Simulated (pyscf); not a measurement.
Elementary routes open to allyl (•H₂C–CH=CH₂) in the gas phase (doublet surface):
A. H₂C=C•–CH₃ (C–H broken; C–H formed)
B. •HC=CH–CH₃ (C–H broken; C–H formed)
C. cyclic C₃H₅ (SMILES [CH]1CC1) [doublet] (none broken; C–C formed)

PySCF, gas phase, ωB97X-D3(BJ)/def2-SVP geometries. Correlated levels are frozen-core, on RHF or UHF. ΔMP2 is the change of the MP2 total energy from the triple- to the quadruple-zeta basis.

Question: Rank the routes by free-energy barrier at 600 K, lowest first, for CCSD(T)/def2-TZVPP + ΔMP2(QZVPP) energies (ideal gas, 1 atm, RRHO with modes under 100 cm⁻¹ raised to 100, one conformer, R ln 2 for rigid chiral ones).

Answer: C (51.0 kcal/mol), B (63.8 kcal/mol), A (74.1 kcal/mol)

Route C is the fastest of these, ahead of the next by 12.8 kcal/mol. The most stable products are those of A (ΔG = +17.9 kcal/mol), whose barrier is 23.1 kcal/mol higher: the kinetic and the thermodynamic product differ. At 1200 K C is still the fastest. Only these routes are compared; each barrier is that of the saddle found, and lower ones may exist. The CCSD(T) − MP2 part came from the unnamed code, without density fitting, on the same reference. A UHF reference is spin-contaminated (<S²> up to 1.15), which harms MP2 most.
